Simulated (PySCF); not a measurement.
Field gradients from PBE0/pcSseg-1 densities (PySCF, non-relativistic) at GFN2-xTB geometries, isolated species, one conformer each; χzz is the principal value of largest magnitude, with Q(14N) = 0.02044 b, Q(17O) = −0.0256 b. GFN2-xTB bond lengths can be off by several hundredths of an ångström, more for odd bonds, and the gradients follow them. With a basis this small, the couplings can be 20 % off.

(1) Rank these 14N sites by the size of the quadrupole coupling, smallest first.
A. The nitrile nitrogen of `N#CC1(F)C=COC=C1`
B. N7 (nitrogen bridging silicon atoms) in `[CH3:1][Si@:2]([C:3]#[N:4])([CH2:5][SiH3:6])[NH:7][SiH3:8]`
C. The imine nitrogen of `C#C/C=N/C(F)=C/C=O`
D. The nitrile nitrogen of `C[C@@H](C#N)[S@](=O)[O-]`
E. The nitrile nitrogen of `C/C(=C\C#N)C(F)=C=O`

(2) These 17O couplings (χzz in MHz, η) are listed in rising order: (-11.36, 0.36); (-9.953, 0.35); (-9.510, 0.48); (7.657, 0.64); (12.69, 0.53). Assign them to: the aldehyde oxygen of `C#C/C=N/C(F)=C/C=O`; O8 (ether oxygen) in `[CH3:1][CH2:2]/[C:3](=[CH:4]/[C:5](=[O:6])[Cl:7])[O:8][CH3:9]`; the cyclic ether oxygen of `N#CC1(F)C=COC=C1`; the silanol oxygen of `C#CC[Si@@H]1[SiH2][Si@@H](N)[Si@@H]1O`; the oxygen bonded to C of `C/C(=C\C#N)C(F)=C=O`.

Answers

(1) B (3.672 MHz), D (3.942 MHz), E (4.559 MHz), A (4.818 MHz), C (5.392 MHz).

(2) -11.36 MHz, η 0.36: O8 (ether oxygen) in `[CH3:1][CH2:2]/[C:3](=[CH:4]/[C:5](=[O:6])[Cl:7])[O:8][CH3:9]`; -9.953 MHz, η 0.35: the cyclic ether oxygen of `N#CC1(F)C=COC=C1`; -9.510 MHz, η 0.48: the silanol oxygen of `C#CC[Si@@H]1[SiH2][Si@@H](N)[Si@@H]1O`; 7.657 MHz, η 0.64: the oxygen bonded to C of `C/C(=C\C#N)C(F)=C=O`; 12.69 MHz, η 0.53: the aldehyde oxygen of `C#C/C=N/C(F)=C/C=O`.

All sites together:

| nucleus | site | Vzz (au) | η | χzz (MHz) |
| --- | --- | --- | --- | --- |
| 14N | the nitrile nitrogen of N#CC1(F)C=COC=C1 | -1.003 | 0.05 | -4.818 |
| 14N | N7 (nitrogen bridging silicon atoms) in [CH3:1][Si@:2]([C:3]#[N:4])([CH2:5][SiH3:6])[NH:7][SiH3:8] | -0.765 | 0.42 | -3.672 |
| 14N | the imine nitrogen of C#C/C=N/C(F)=C/C=O | -1.123 | 0.24 | -5.392 |
| 14N | the nitrile nitrogen of C[C@@H](C#N)[S@](=O)[O-] | -0.821 | 0.26 | -3.942 |
| 14N | the nitrile nitrogen of C/C(=C\C#N)C(F)=C=O | -0.949 | 0.15 | -4.559 |
| 17O | the aldehyde oxygen of C#C/C=N/C(F)=C/C=O | -2.109 | 0.53 | 12.69 |
| 17O | O8 (ether oxygen) in [CH3:1][CH2:2]/[C:3](=[CH:4]/[C:5](=[O:6])[Cl:7])[O:8][CH3:9] | 1.889 | 0.36 | -11.36 |
| 17O | the cyclic ether oxygen of N#CC1(F)C=COC=C1 | 1.655 | 0.35 | -9.953 |
| 17O | the silanol oxygen of C#CC[Si@@H]1[SiH2][Si@@H](N)[Si@@H]1O | 1.581 | 0.48 | -9.510 |
| 17O | the oxygen bonded to C of C/C(=C\C#N)C(F)=C=O | -1.273 | 0.64 | 7.657 |

Time and hardware: 7 timed runs behind this (PBE0/pcSseg-1 NMR shielding; inputs of 11 to 20 atoms) needed 16 s to 2.4 min of wall time each (median 49 s), on one thread of various Arm Neoverse and Intel Xeon processors (where recorded). Some hosts were shared with other jobs.
